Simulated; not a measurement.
C$_{8}$H$_{4}$Zr, SMILES `C#[C][Zr]([C]#C)([C]#C)[C]#C`. Total charge 0; spin multiplicity 1. Zr: def2 effective core potential.

```xyz
13

C     3.120   -1.279   -0.294
C     1.998   -0.819   -0.189
Zr    0.000    0.000    0.000
C    -1.446   -1.615   -0.003
C    -2.258   -2.521   -0.005
C    -0.397    1.328   -1.666
C    -0.620    2.073   -2.602
C    -0.155    1.106    1.859
C    -0.242    1.727    2.901
H     4.104   -1.682   -0.387
H    -2.970   -3.316   -0.007
H    -0.815    2.727   -3.422
H    -0.318    2.272    3.816
```

Question: What are the harmonic wavenumbers in cm⁻¹ at PBE0-D4/def2-TZVP (finite differences of forces, unscaled)? (Best estimate.)

Answer: the program gave: 54, 54, 59, 59, 59, 142, 142, 142, 211, 211, 211, 226, 226, 426, 463, 463, 463, 734, 734, 735, 735, 735, 735, 735, 735, 2075, 2075, 2075, 2080, 3449, 3449, 3449, 3449.

Question: Is this a minimum?

Answer: Yes, all 33 modes are real.

Question: Give the ideal-gas thermochemistry at 298.15 K and 1 bar (rigid rotor, harmonic oscillator; point group Td, symmetry number 12).

Answer: Zero-point energy 188.9 kJ/mol; H(298) − E = 226.7 kJ/mol; entropy 475.5 J/(mol·K), of which translation 174.4, rotation 107.0, vibration 194.1; G(298) − E = 84.9 kJ/mol. Modes under 100 cm⁻¹ are hindered rotations or soft bends, so the harmonic entropy is rough.

Question: And at 400, 500, 600, 800 and 1000 K?

Answer: 
```json
{"T (K)": "400", "H − E (kJ/mol)": "246.6", "S (J/mol/K)": "532.8", "G − E (kJ/mol)": "33.5"}
{"T (K)": "500", "H − E (kJ/mol)": "267.8", "S (J/mol/K)": "580.0", "G − E (kJ/mol)": "-22.2"}
{"T (K)": "600", "H − E (kJ/mol)": "290.1", "S (J/mol/K)": "620.7", "G − E (kJ/mol)": "-82.3"}
{"T (K)": "800", "H − E (kJ/mol)": "337.4", "S (J/mol/K)": "688.6", "G − E (kJ/mol)": "-213.5"}
{"T (K)": "1000", "H − E (kJ/mol)": "387.5", "S (J/mol/K)": "744.4", "G − E (kJ/mol)": "-357.0"}
```

Wall times of runs on this molecule (13 atoms): PBE0-D4/def2-TZVP relaxation, 29 s; PBE0-D4/def2-TZVP vibrational analysis, 2.8 min. They ran on one NVIDIA H100 GPU, with 2 threads of AMD EPYC 7R13. The hosts and some GPUs were shared with other jobs. The program was a development build.
